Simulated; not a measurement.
Values are calculated unless marked as measured or tabulated.
Be+, 3 electrons, occupied as [He] 3d1 (not the ground configuration). Level of theory: scalar-relativistic Kohn-Sham, XLYP, spin-polarised, spherical densities, finite nucleus; open shells are filled with parallel spins first; Fermi nuclear charge, rms radius 2.519 fm (a radial shooting solver on a logarithmic mesh with Libxc functionals).

Unscreened Slater integrals over Kohn-Sham orbitals (hartree). They are taken over the spin-up orbitals.

\begin{tabular}{lr}
integral & value \\ \hline
F0(3d,3d) & 0.17577 \\
F2(3d,3d) & 0.093820 \\
F4(3d,3d) & 0.061475 \\
F0(3d,1s) & 0.22556 \\
G2(3d,1s) & 0.00027204 \\
F0(1s,1s) & 2.2675 \\
\end{tabular}

Derived for the open shells (J is the average intra-shell exchange parameter used in DFT+U). 3d: Racah B = F2/49 - 5 F4/441 = 0.001218 hartree, C = 35 F4/441 = 0.004879 hartree, C/B = 4.01, F4/F2 = 0.655, J = (F2 + F4)/14 = 0.01109 hartree.

The calculation behind this took 0.44 s (wall time) on one thread (processor not recorded).
